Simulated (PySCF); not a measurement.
An EPR property job and its printed output. Input:

```
{"job": {"kind": "epr", "basis": "pcH-1"}, "charge": 0, "multiplicity": 2}
C     -2.581419     0.107365     0.284075
As    -1.247047    -0.865514    -0.794622
C      0.325140     0.047672     0.023862
C      1.650114    -0.445624    -0.563584
C      2.757845     0.238836     0.049930
N      3.610962     0.804013     0.560520
H     -2.425039    -0.072652     1.347116
H     -3.587598    -0.215852     0.026817
H     -2.511434     1.180602     0.110297
H      0.318983    -0.120425     1.105106
H      0.236558     1.127585    -0.129024
H      1.681631    -0.263958    -1.643255
H      1.766914    -1.521560    -0.394967
```

Level of theory: UKS B3LYP, def2-TZVP with uncontracted s and p shells and three added tight s functions on As, pcH-1 on C H N, non-relativistic, mean-field spin-orbit, GIAO in PySCF 2.14.0. One conformer (not necessarily the lowest) at the GFN2-xTB geometry, without solvent, vibrations or thermal averaging. Scalar relativity, which matters for contact couplings of copper and heavier atoms, is left out. A GFN2-xTB geometry isn't a minimum of the functional, and hyperfine couplings can be far from their values at a DFT geometry, by a factor of two or more for some ions and for spin on atoms past the first row.

Output of the driver script. The program numbers atoms from 0.

```
UKS, coarse grid
  cycle   1  E = -2447.20049623  |g| = 1.40e+00
  cycle   2  E = -2447.01374172  |g| = 9.67e-01
  cycle   3  E = -2447.05041321  |g| = 7.98e-01
  cycle   4  E = -2447.29022690  |g| = 2.23e-01
  cycle   5  E = -2447.30586109  |g| = 4.42e-02
  cycle   6  E = -2447.30670429  |g| = 1.38e-02
  cycle   7  E = -2447.30679318  |g| = 2.26e-03
  cycle   8  E = -2447.30679547  |g| = 9.98e-04
UKS, final grid
  cycle   1  E = -2447.30675695  |g| = 1.15e-03
  cycle   2  E = -2447.30675493  |g| = 2.42e-03
  cycle   3  E = -2447.30675753  |g| = 3.84e-04
  cycle   4  E = -2447.30675759  |g| = 3.46e-05
  cycle   5  E = -2447.30675759  |g| = 1.56e-05
E = -2447.30675759 Eh   <S^2> = 0.7534 (exact 0.7500)
g shifts (ppm)      1          2          3
  rmc          -179       -179       -179
  gc            -29         48         33
  oz_so         392      23375      71370
  total         184      23244      71224
hyperfine (MHz)  atom isotope    a_iso     a_fc   dipolar eigenvalues
    0   13C     -13.43     -14.09     -1.54     -1.31      2.85
    1  75As      -6.04      19.10   -287.52   -271.81    559.33
    2   13C     -13.29     -13.93     -1.51     -1.08      2.59
    3   13C       0.28       0.28     -0.68     -0.14      0.82
    4   13C      -1.42      -1.43     -0.33     -0.15      0.48
    5   14N       0.04       0.03     -0.19     -0.00      0.20
    6    1H      50.57      50.52     -3.41     -2.04      5.45
    7    1H       0.72       0.51     -3.01     -1.79      4.80
    8    1H      50.70      50.66     -3.42     -2.04      5.45
    9    1H      42.19      42.15     -3.28     -2.12      5.40
   10    1H      42.40      42.36     -3.28     -2.12      5.40
   11    1H      -0.71      -0.77     -2.20     -1.77      3.97
   12    1H      -0.71      -0.77     -2.20     -1.77      3.97
```

|g| in the SCF lines is the orbital gradient. In the g block, columns 1 to 3 are the principal axes in rising order; rmc is the relativistic mass correction, gc the gauge correction and oz_so the orbital-Zeeman/spin–orbit term. a_fc is the Fermi-contact part of a_iso, the rest being spin–orbit.

Problem. What does the output say about convergence, stability and spin contamination?

Solution. The SCF converged after 13 cycles in all, 8 of them on the coarse grid; no stability test was run. ⟨S²⟩ = 0.7534 against the exact 0.7500, so spin contamination is small.

Problem. What are the principal g values and g_iso?

Solution. Adding the total shifts to 2.002319 gives 2.00250, 2.02556, 2.07354; their mean shift is 31551 ppm, so g_iso = 2.03387.

Problem. Which couplings shape the isotropic spectrum at natural abundance (0.05 mT or more)? Keep the log's numbering.

Solution. atoms 9, 10 (1H, I = 1/2): mean 42.3 MHz = 1.49 mT in magnitude, a 1:2:1 triplet; atoms 6, 7, 8 (1H, I = 1/2): mean 34.0 MHz = 1.19 mT in magnitude, a 1:3:3:1 quartet; atom 1 (75As, I = 3/2): -6.0 MHz = 0.21 mT in magnitude, a 1:1:1:1 quartet. Together 48 lines to first order. Class means assume fast exchange of nuclei equivalent by connectivity; if that motion is slow, each nucleus keeps its own coupling. The three 1H nuclei of mean +34.0 MHz run from 0.7 to 50.7 MHz in the frozen geometry.

The species is `C[As]CCC#N` [radical]. The run used 281 basis functions and 11 iterations of the response equations.

Shape of the structure used: `[CH3:1][As:2][CH2:3][CH2:4][C:5]#[N:6]`: C1–As2–C3–C4 180°, As2–C3–C4–C5 180°.
Labels such as C1 count atoms from 1, the log's own numbers from 0.

Timing: the PySCF run behind this (13 atoms in its input) took 2.2 min on one thread of Arm Neoverse V1, with a peak memory of 1.1 GiB. The host was shared with other jobs, which can slow a run.
